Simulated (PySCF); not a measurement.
## A computed series [MH4]−

Computed with PySCF 2.14.0, PBE0, def2-SVP on the ligands, density fitting, scalar-relativistic core potentials, no spin-orbit coupling, vacuum. Each member is relaxed from one template within its symmetry. Distances are means of the shortest metal–ligand contacts, charges and spins Mulliken's; removal energies are rigid, with the ligand's formal charge and no counterpoise, so too large; for an anion taken off a cation in vacuum most of it is the attraction of opposite charges, and multiply charged cations can part far more cheaply with an electron moved from ligand to metal. lcecp potentials hold a fixed number of 4f electrons in the core, out of states, spins and gaps.

| metal | basis on the metal | point group | M–H (Å) | charge on M (e) | removal of one H (eV) | strongest infrared band, degenerate modes summed (cm⁻¹) | unstable modes (below −25 cm⁻¹) |
| --- | --- | --- | --- | --- | --- | --- | --- |
| La | def2-SVP with ECP46 | Td | 2.226 | 0.45 | 4.60 | 1155 | 0 |
| Nd | lcecp-1-SVP with ECP49 | Td | 2.150 | 0.25 | 4.60 | 1198 | 0 |
| Eu | lcecp-1-SVP with ECP52 | Td | 2.125 | 0.26 | 4.73 | 1218 | 0 |
| Dy | lcecp-1-SVP with ECP55 | Td | 2.089 | 0.23 | 4.77 | 1244 | 0 |
| Tm | lcecp-1-SVP with ECP58 | Td | 2.056 | 0.23 | 4.80 | 1268 | 0 |
| Ac | Stuttgart RSC 1997 with ECP60 | Td | 2.297 | 0.03 | 4.55 | 1111 | 0 |

Q: What does the calculation give for Lu, def2-SVP with ECP28?

A: point group: Td, M–H (Å): 2.009, charge on M (e): 0.43, removal of one H (eV): 4.89, strongest infrared band, degenerate modes summed (cm⁻¹): 1298, unstable modes (below −25 cm⁻¹): 0.
```xyz
5

Lu    0.0000    0.0000    0.0000
H     1.1600    1.1600    1.1600
H    -1.1600   -1.1600    1.1600
H     1.1600   -1.1600   -1.1600
H    -1.1600    1.1600   -1.1600
```

From Nd to Tm the M–H distance shrinks by 0.09 Å, the lanthanide contraction, and the energy to remove one H rises by 0.20 eV.

One start shape was tried for each, so a minimum needn't be the lowest isomer.

Cost: 28 timed runs behind this (inputs of 5 atoms) needed 0.3 to 72 s of wall time each (median 4.2 s), on 2 threads of various Arm Neoverse and Intel Xeon processors. The hosts were shared with other jobs.
